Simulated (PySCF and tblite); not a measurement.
Values are calculated unless marked as measured or tabulated.
C11H15N, numbered as in [CH3:1][N:2]1[CH2:3][CH2:4][CH2:5][CH2:6][c:7]2[cH:8][cH:9][cH:10][cH:11][c:12]21.

Level: PBE0-D3(BJ)/6-31G*//GFN2-xTB, thermal terms from GFN2-xTB, symmetry numbers and mirror pairs counted. Conformers within 3 kcal/mol (GFN2-xTB free energy) were kept, 10 at most. Codes: tblite and PySCF.

Rotational constants are equilibrium values for the commonest isotopes; dipoles come from the energy level named.

The 7-ring runs over atoms 2–3–4–5–6–7–12. Of a mirror pair one member is shown.

```json
{"conformer": "1", "shape": "7-ring puckered (ring torsions 69, -63, 78, -68, 5, 65, -89°)", "symmetry": "C1 (pair)"}
{"conformer": "2", "shape": "7-ring puckered (ring torsions 72, -47, -42, 75, 1, -58, 8°)", "symmetry": "C1 (pair)"}
```

Question: Give the rotational constants and dipole components, as needed to look for these species in a jet-cooled rotational spectrum.

Answer: 
```csv
conformer,A (MHz),B (MHz),C (MHz),abs μa (D),abs μb (D),abs μc (D),κ,Ic−Ia−Ib (u Å²)
1,1463,894,605,0.95,0.57,0.32,-0.33,-75.7
2,1384,953,644,1.25,0.40,0.36,-0.17,-110.3
```

Question: Which type of transition is strongest for conformer 1?

Answer: a-type, since that component is clearly the largest; the top is asymmetric (κ = -0.33).

The run behind this (27 atoms in its input) took 2.1 min of wall time on one thread of Arm Neoverse V1. The host was shared with other jobs, which can slow a run.
